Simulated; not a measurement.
Gas-phase electronic energies from the program, PBE0-D4/def2-TZVP geometries. CBS: MP2 limit from def2 TZ/QZ plus the TZ coupled-cluster correction, frozen cores. This one scheme is used for every species. Functionals use def2-TZVPP. B3LYP here is the variant with VWN-RPA as its local correlation; programs differ in this. HSE06 is defined as in plane-wave codes. def2 core potentials past Kr. For Sn outer-core shells are correlated without core-valence functions, which leaves a few kJ/mol of doubt a bond. One conformer a species, not always the lowest.

`O=C[SiH2][SnH2][OH]` + NH₃ → `N[SiH2]C=O` + `[OH][SnH3]`  (cleavage of the Si–Sn bond)

```json
{"level": "LDA (SPW92)", "ΔE (kJ/mol)": "-7.6", "difference from CCSD(T)/CBS": "3.5"}
{"level": "PBE-D4", "ΔE (kJ/mol)": "1.3", "difference from CCSD(T)/CBS": "12.4"}
{"level": "revPBE-D4", "ΔE (kJ/mol)": "-1.1", "difference from CCSD(T)/CBS": "10.0"}
{"level": "BLYP-D4", "ΔE (kJ/mol)": "-8.4", "difference from CCSD(T)/CBS": "2.7"}
{"level": "r2SCAN-D4", "ΔE (kJ/mol)": "-12.8", "difference from CCSD(T)/CBS": "-1.7"}
{"level": "B97M-V", "ΔE (kJ/mol)": "-21.4", "difference from CCSD(T)/CBS": "-10.3"}
{"level": "PBE0-D4", "ΔE (kJ/mol)": "-5.9", "difference from CCSD(T)/CBS": "5.2"}
{"level": "B3LYP-D4", "ΔE (kJ/mol)": "-13.6", "difference from CCSD(T)/CBS": "-2.5"}
{"level": "r2SCANh-D4", "ΔE (kJ/mol)": "-14.0", "difference from CCSD(T)/CBS": "-2.9"}
{"level": "r2SCAN0-D4", "ΔE (kJ/mol)": "-15.9", "difference from CCSD(T)/CBS": "-4.8"}
{"level": "HSE06-D4", "ΔE (kJ/mol)": "-5.6", "difference from CCSD(T)/CBS": "5.5"}
{"level": "BHLYP-D4", "ΔE (kJ/mol)": "-20.2", "difference from CCSD(T)/CBS": "-9.1"}
{"level": "CAM-B3LYP-D4", "ΔE (kJ/mol)": "-23.4", "difference from CCSD(T)/CBS": "-12.3"}
{"level": "ωB97X-V", "ΔE (kJ/mol)": "-18.8", "difference from CCSD(T)/CBS": "-7.7"}
{"level": "ωB97M-V", "ΔE (kJ/mol)": "-19.7", "difference from CCSD(T)/CBS": "-8.6"}
{"level": "PBE-QIDH", "ΔE (kJ/mol)": "-15.6", "difference from CCSD(T)/CBS": "-4.5"}
{"level": "PBE", "ΔE (kJ/mol)": "-2.6", "difference from CCSD(T)/CBS": "8.5"}
{"level": "revPBE", "ΔE (kJ/mol)": "-2.6", "difference from CCSD(T)/CBS": "8.5"}
{"level": "BLYP", "ΔE (kJ/mol)": "-14.6", "difference from CCSD(T)/CBS": "-3.5"}
{"level": "r2SCAN", "ΔE (kJ/mol)": "-14.0", "difference from CCSD(T)/CBS": "-2.9"}
{"level": "PBE0", "ΔE (kJ/mol)": "-9.7", "difference from CCSD(T)/CBS": "1.4"}
{"level": "B3LYP", "ΔE (kJ/mol)": "-19.9", "difference from CCSD(T)/CBS": "-8.8"}
{"level": "r2SCANh", "ΔE (kJ/mol)": "-15.4", "difference from CCSD(T)/CBS": "-4.3"}
{"level": "r2SCAN0", "ΔE (kJ/mol)": "-17.5", "difference from CCSD(T)/CBS": "-6.4"}
{"level": "HSE06", "ΔE (kJ/mol)": "-9.5", "difference from CCSD(T)/CBS": "1.6"}
{"level": "CAM-B3LYP", "ΔE (kJ/mol)": "-27.9", "difference from CCSD(T)/CBS": "-16.8"}
{"level": "LC-ωPBE", "ΔE (kJ/mol)": "-22.3", "difference from CCSD(T)/CBS": "-11.2"}
{"level": "RPA@PBE/def2-TZVPP", "ΔE (kJ/mol)": "-15.1", "difference from CCSD(T)/CBS": "-4.0"}
{"level": "HF/def2-SVP", "ΔE (kJ/mol)": "-29.4", "difference from CCSD(T)/CBS": "-18.3"}
{"level": "MP2/def2-SVP", "ΔE (kJ/mol)": "-13.5", "difference from CCSD(T)/CBS": "-2.4"}
{"level": "CCSD/def2-SVP", "ΔE (kJ/mol)": "-11.3", "difference from CCSD(T)/CBS": "-0.2"}
{"level": "MP2/def2-TZVPP", "ΔE (kJ/mol)": "-17.5", "difference from CCSD(T)/CBS": "-6.4"}
{"level": "SCS-MP2/def2-TZVPP", "ΔE (kJ/mol)": "-22.7", "difference from CCSD(T)/CBS": "-11.6"}
{"level": "CCSD/def2-TZVPP", "ΔE (kJ/mol)": "-19.5", "difference from CCSD(T)/CBS": "-8.4"}
{"level": "CCSD(T)/def2-TZVPP", "ΔE (kJ/mol)": "-15.0", "difference from CCSD(T)/CBS": "-3.9"}
{"level": "HF/def2-QZVPP", "ΔE (kJ/mol)": "-41.8", "difference from CCSD(T)/CBS": "-30.7"}
{"level": "MP2/def2-QZVPP", "ΔE (kJ/mol)": "-15.7", "difference from CCSD(T)/CBS": "-4.6"}
{"level": "SCS-MP2/def2-QZVPP", "ΔE (kJ/mol)": "-21.2", "difference from CCSD(T)/CBS": "-10.1"}
{"level": "MP2/CBS(def2)", "ΔE (kJ/mol)": "-13.6", "difference from CCSD(T)/CBS": "-2.5"}
{"level": "CCSD/CBS(def2)", "ΔE (kJ/mol)": "-15.6", "difference from CCSD(T)/CBS": "-4.5"}
{"level": "CCSD(T)/CBS", "ΔE (kJ/mol)": "-11.1", "difference from CCSD(T)/CBS": "0"}
```

Largest T1 diagnostic among the species: 0.015.

From PBE to PBE0 (25 % exact exchange), in def2-TZVPP and without D4, ΔE moves by −7.1 kJ/mol. At CCSD(T), def2-SVP lies +3.2 kJ/mol from the extrapolated value and def2-TZVPP −3.9 kJ/mol.

CCSD(T)/CBS has its own doubt, a few kJ/mol and more with outer-core shells, so smaller differences from it don't rank the levels.

Wall-clock times of runs on species here (4 to 11 atoms): revPBE-D4/def2-TZVPP single point (4 runs), 0.56 to 2.1 s each; PBE0-D4/def2-TZVPP single point (4 runs), 0.46 to 3.1 s each; B3LYP-D4/def2-TZVPP single point (4 runs), 0.83 to 4.8 s each; r2SCAN0-D4/def2-TZVPP single point (4 runs), 0.86 to 5.5 s each; MP2/def2-QZVPP single point (2 runs), 20 to 22 s each; PBE0-D4/def2-TZVP vibrational analysis (4 runs), 7.5 s to 2.8 min each. They ran on 2 to 4 threads of various AMD EPYC and Arm Neoverse processors. The hosts were shared with other jobs. The program was a development build.
